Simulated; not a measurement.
The numbers below are computed, except where a source is named.
Polarisability of the astatine ion At7+, [Xe] 4f14 5d10, at imaginary frequency. Level of theory: scalar-relativistic Kohn-Sham, PBE, spin-polarised, spherical densities, finite nucleus; Fermi nuclear charge, rms radius 5.5391 fm (a radial shooting solver on a logarithmic mesh with Libxc functionals). Response by self-consistent Sternheimer equations with the Hartree and adiabatic LDA kernel, the relativistic mass of each level held fixed and spin-orbit coupling left out.

w (hartree)  alpha1(iw) (bohr^3)  alpha2(iw) (bohr^5)
0.00266                    1.836                3.233
0.0143                     1.836                3.233
0.0360                     1.836                3.232
0.0697                     1.835                3.227
0.118                      1.833                3.216
0.186                      1.827                3.192
0.280                      1.816                3.141
0.413                      1.792                3.045
0.605                      1.745                2.875
0.892                      1.651                2.605
1.35                       1.474                2.228
2.12                       1.169                1.758
3.59                      0.7411                1.186
6.94                      0.3268               0.5608
17.5                     0.08650               0.1286

Static values: alpha1 = 1.836 bohr^3 (0.2721 angstrom^3; uncoupled 2.832), alpha2 = 3.234 bohr^5, alpha3 = 7.272 bohr^7. C6 = 7.471, C8 = 59.90, triple-dipole C9 = 9.854 atomic units. One-pole (London) frequency 4 C6 / (3 alpha1^2) = 2.954 hartree, against 4.529 for minus the highest occupied eigenvalue.

The calculation behind this took 2 s (wall time) on one thread (processor not recorded).
